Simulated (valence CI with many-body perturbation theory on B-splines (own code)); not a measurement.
The numbers below are computed, except where a source is named.
## Cn⁹⁶⁺: magnetic and hyperfine properties of the levels

Method: relativistic CI+MBPT: six valence electrons over a frozen Dirac-Fock core [Ne], a basis of 9 s, 9 p, 8 d, 6 f, 3 g, 1 h functions for each j, with the one-electron correlation potential Σ1 (screened to all orders), the two-electron term Σ2, the three-electron term Σ3, Breit, model QED; selected single and double excitations, second order for the rest, scaled by the run's own slope (own B-spline code, finite nucleus).

The last digits are not significant, and no measured levels were compared; by estimate large intervals hold to a few tenths of a per cent, small ones and those within an open d or f shell to about a per cent. Among the levels kept, up to 1700 cm⁻¹ of a level comes from second order outside the variational space, and about a tenth of that is noise between levels of different J, which matters for small intervals. The start configuration was taken from a lighter ion of the sequence.

A/g_I is the dipole constant over the nuclear g factor μ/I (μ in nuclear magnetons, uniformly magnetised nucleus), B/Q the quadrupole constant per barn. Both hold the static response of the core; the bare values leave it out. Large factors of s and p1/2 electrons are usually good to 5 to 10 %; those of open d and f shells near neutrality can be off by tens of per cent, and small factors of p3/2, d and f electrons come from cancelling terms and can be off by a factor of two or in sign, in half-filled shells by more. B is blank for J = 1/2, where it vanishes, and for nearly pure S terms. Energies count from the lowest level. Levels with J = 0 are left out.

Levels are named by their leading jj configuration (3d3/2^4 stands for four electrons in 3d with j = 3/2), which in mixed levels can hold well under half, so a name can repeat and another be missing. Letters in brackets count levels of one name in rising energy.

```csv
Level,E (eV),g,A/g_I (MHz),A/g_I bare,B/Q (MHz/b),B/Q bare
(3s^2 3p1/2^2 3p3/2^2) J=2,0.0,1.302,923000,912000,50600,50100
(3s^2 3p1/2^2 3p3/2 3d3/2) J=2,406.2,1.028,710000,718000,-9350,-8970
(3s^2 3p1/2^2 3p3/2 3d3/2) J=3,420.9,1.040,708000,717000,2510000,2500000
(3s^2 3p1/2^2 3p3/2 3d3/2) J=1,422.3,1.045,703000,712000,-1010000,-1000000
(3s^2 3p1/2^2 3d3/2^2) J=2,830.5,0.756,498000,526000,2370,2620
(3s^2 3p1/2^2 3p3/2 3d5/2) J=4,949.4,1.220,458000,460000,2480000,2460000
(3s^2 3p1/2^2 3p3/2 3d5/2) J=2,966.3,1.188,244000,253000,-1420000,-1400000
(3s^2 3p1/2^2 3p3/2 3d5/2) J=3,994.4,1.201,399000,402000,-276000,-271000
(3s^2 3p1/2^2 3p3/2 3d5/2) J=1,1015.5,1.060,-373000,-348000,312000,310000
(3s^2 3p1/2^2 3d3/2 3d5/2) J=3,1384.6,1.051,273000,288000,88400,86800
(3s^2 3p1/2^2 3d3/2 3d5/2) J=2,1402.8,1.139,208000,219000,-195000,-201000
(3s^2 3p1/2^2 3d3/2 3d5/2) J=4,1407.7,1.022,300000,317000,724000,732000
(3s^2 3p1/2^2 3d3/2 3d5/2) J=1,1414.3,1.475,-55900,-60200,135000,136000
(3s^2 3p1/2^2 3d5/2^2) J=4,1952.1,1.165,183000,192000,287000,288000
(3s^2 3p1/2^2 3d5/2^2) J=2,1970.0,1.174,182000,192000,-197000,-197000
(3s^2 3p1/2 3p3/2^3) J=1,2956.4,1.472,-6090000,-6000000,-1080000,-1070000
(3s^2 3p1/2 3p3/2^3) J=2,2969.3,1.127,7970000,7860000,-2210000,-2190000
(3s 3p1/2^2 3p3/2^3) J=2,3310.1,1.406,1.51e+07,1.48e+07,-1930000,-1920000
(3s^2 3p1/2 3p3/2^2 3d3/2) J=1 [a],3328.9,1.142,-7840000,-7700000,-631000,-628000
(3s^2 3p1/2 3p3/2^2 3d3/2) J=2 [a],3342.5,1.030,3450000,3420000,-1040000,-1030000
(3s^2 3p1/2 3p3/2^2 3d3/2) J=3 [a],3353.4,1.027,3550000,3510000,140000,143000
(3s^2 3p1/2 3p3/2^2 3d3/2) J=1 [b],3356.2,1.073,3330000,3290000,-565000,-560000
(3s^2 3p1/2 3p3/2^2 3d3/2) J=4,3361.6,1.015,4290000,4240000,405000,412000
(3s^2 3p1/2 3p3/2^2 3d3/2) J=2 [b],3390.1,0.761,7270000,7190000,1330000,1330000
(3s^2 3p1/2 3p3/2^2 3d3/2) J=3 [b],3417.9,1.133,-860000,-832000,190000,192000
(3s^2 3p1/2 3p3/2^2 3d3/2) J=2 [c],3437.2,1.236,3010000,2970000,-355000,-357000
(3s^2 3p1/2 3p3/2^2 3d3/2) J=1 [c],3449.6,1.223,-1790000,-1750000,1290000,1280000
(3s^2 3p1/2 3p3/2^2 3d3/2) J=1 [d],3474.8,1.052,-6760000,-6630000,-1040000,-1020000
(3s 3p1/2^2 3p3/2^2 3d3/2) J=2 [a],3691.3,1.356,1.23e+07,1.21e+07,-672000,-673000
(3s 3p1/2^2 3p3/2^2 3d3/2) J=1 [a],3697.2,1.665,1.04e+07,1.02e+07,-469000,-464000
(3s 3p1/2^2 3p3/2^2 3d3/2) J=3,3708.1,1.251,9660000,9510000,10000,6110
(3s 3p1/2^2 3p3/2^2 3d3/2) J=4,3713.3,1.173,8600000,8470000,609000,613000
(3s 3p1/2^2 3p3/2^2 3d3/2) J=1 [b],3736.1,1.041,5440000,5370000,7270,4290
(3s^2 3p1/2 3p3/2 3d3/2^2) J=2,3740.5,0.842,2050000,2050000,-1360000,-1350000
(3s^2 3p1/2 3p3/2 3d3/2^2) J=1 [a],3754.1,0.407,-1070000,-996000,478000,476000
```

The calculation behind this needed 5.1 min of wall time on one thread of Intel Xeon at 2.3 GHz. The host was shared with other jobs.
